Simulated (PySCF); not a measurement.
Isomers of C2H12GeOSi2, from PBE0-D3(BJ)/def2-SVP geometry optimisation, gas phase in PySCF 2.14.0. One conformer each, no zero-point energy, no frequencies.

Problem. Which isomer lies lower at this level?
A. `[CH3:1][C@@H:2]([SiH3:3])[SiH2:4][O:5][GeH3:6]` with C1–C2–Si4–O5 -59°, C2–Si4–O5–Ge6 -86°: A = 2170, B = 754.5, C = 655.7 MHz, dipole 0.46 D
B. `[CH3:1][CH2:2][O:3][GeH2:4][SiH2:5][SiH3:6]` with C1–C2–O3–Ge4 -179°, C2–O3–Ge4–Si5 -179°, O3–Ge4–Si5–Si6 -4°: A = 1583, B = 1034, C = 645.4 MHz, dipole 1.05 D

Solution. A. That is `C[C@H]([SiH2][O][GeH3])[SiH3]`, 26.9 kcal/mol below the other.

| SMILES | mapped SMILES | E (Eh) | relative (kcal/mol) | relative (kJ/mol) | dipole (D) |
| --- | --- | --- | --- | --- | --- |
| C[C@@H]([SiH3])[SiH2][O][GeH3] | [CH3:1][C@@H:2]([SiH3:3])[SiH2:4][O:5][GeH3:6] | -2813.45685 | 0.0 | 0.0 | 0.46 |
| CC[O][GeH2][SiH2][SiH3] | [CH3:1][CH2:2][O:3][GeH2:4][SiH2:5][SiH3:6] | -2813.41400 | 26.9 | 112.5 | 1.05 |

As drawn, the lower has an Si–O bond and an Si–C bond, which the higher lacks; the higher has an Si–Si bond, which the lower lacks.

Of two timed runs behind this (PBE0-D3(BJ)/def2-SVP geometry optimisation; inputs of 18 atoms), the shorter needed 2.4 min of wall time and the longer 10 min, on one thread of Arm Neoverse V1 or Arm Neoverse V2. The hosts were shared with other jobs.
